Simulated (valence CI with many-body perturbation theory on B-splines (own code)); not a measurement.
**Ladder of approximations for At⁷⁰⁺**

Calculated by configuration interaction combined with many-body perturbation theory (CI+MBPT): five valence electrons over a frozen Dirac-Fock core [Ne], radial functions for each j: 9 s, 9 p, 8 d, 6 f, 3 g, 1 h, with the one-electron correlation potential Σ1, the two-electron term Σ2, the three-electron term Σ3, Breit, model QED; selected CI, second order for the rest (own B-spline code, finite nucleus).

No measured spectrum was set against this ion. As an estimate, large intervals hold to a few tenths of a per cent, small ones and those within an open d or f shell to about a per cent. Among the levels kept, up to 610 cm⁻¹ of a level comes from second order outside the variational space, and about a tenth of that is noise between levels of different J, which matters for small intervals.

Each rung adds one term. CI alone is the Dirac-Coulomb CI over the frozen core; QED comes last and gives the full result, which names the levels. Energies are above (3s^2 3p1/2^2 3p3/2) J=3/2 on the same rung, in eV.

Levels are named by their leading jj configuration (3d3/2^4 stands for four electrons in 3d with j = 3/2), which in mixed levels can hold well under half, so a name can repeat and another be missing. Letters in brackets count levels of one name in rising energy.

```csv
Level,CI alone
(3s^2 3p1/2^2 3d3/2) J=3/2,278.1
(3s^2 3p1/2^2 3d5/2) J=5/2,452.8
(3s^2 3p1/2 3p3/2^2) J=3/2,687.3
(3s^2 3p1/2 3p3/2^2) J=5/2,701.9
(3s^2 3p1/2 3p3/2^2) J=1/2,719.2
(3s 3p1/2^2 3p3/2^2) J=5/2,908.8
(3s 3p1/2^2 3p3/2^2) J=3/2,941.2
(3s 3p1/2^2 3p3/2^2) J=1/2,945.3
(3s^2 3p1/2 3p3/2 3d3/2) J=5/2 [a],962.5
(3s^2 3p1/2 3p3/2 3d3/2) J=1/2 [a],965.8
(3s^2 3p1/2 3p3/2 3d3/2) J=3/2 [a],967.5
(3s^2 3p1/2 3p3/2 3d3/2) J=7/2,978.0
(3s^2 3p1/2 3p3/2 3d3/2) J=5/2 [b],1013.9
(3s^2 3p1/2 3p3/2 3d3/2) J=1/2 [b],1027.3
(3s^2 3p1/2 3p3/2 3d3/2) J=3/2 [b],1030.4
(3s^2 3p1/2 3p3/2 3d5/2) J=7/2 [a],1119.6
```

Problem. What do these energies become with core correlation, Breit and QED?

Solution. (3s^2 3p1/2^2 3d3/2) J=3/2 274.8 (-3.34); (3s^2 3p1/2^2 3d5/2) J=5/2 445.9 (-6.94); (3s^2 3p1/2 3p3/2^2) J=3/2 680.4 (-6.82); (3s^2 3p1/2 3p3/2^2) J=5/2 694.0 (-7.89); (3s^2 3p1/2 3p3/2^2) J=1/2 712.5 (-6.68); (3s 3p1/2^2 3p3/2^2) J=5/2 899.9 (-8.86); (3s 3p1/2^2 3p3/2^2) J=3/2 932.2 (-8.98); (3s 3p1/2^2 3p3/2^2) J=1/2 937.2 (-8.10); (3s^2 3p1/2 3p3/2 3d3/2) J=5/2 [a] 951.3 (-11.20); (3s^2 3p1/2 3p3/2 3d3/2) J=1/2 [a] 955.8 (-9.97); (3s^2 3p1/2 3p3/2 3d3/2) J=3/2 [a] 956.9 (-10.62); (3s^2 3p1/2 3p3/2 3d3/2) J=7/2 965.7 (-12.29); (3s^2 3p1/2 3p3/2 3d3/2) J=5/2 [b] 1002.4 (-11.48); (3s^2 3p1/2 3p3/2 3d3/2) J=1/2 [b] 1016.7 (-10.56); (3s^2 3p1/2 3p3/2 3d3/2) J=3/2 [b] 1019.3 (-11.12); (3s^2 3p1/2 3p3/2 3d5/2) J=7/2 [a] 1106.1 (-13.46).

Problem. How does the ionisation energy move along the ladder, and which term matters most?

Solution. CI alone 8487.5, + Σ1 8488.5, + Σ2 8488.7, + Σ3 8488.1, + Breit 8480.0, + QED 8478.7 eV. The largest step is Breit, -8.2 eV. NIST lists 8480 ± 60 eV (theoretical).

The run behind this needed 3 min of wall time on one thread of Arm Neoverse V2. The host was shared, so the time is rough.
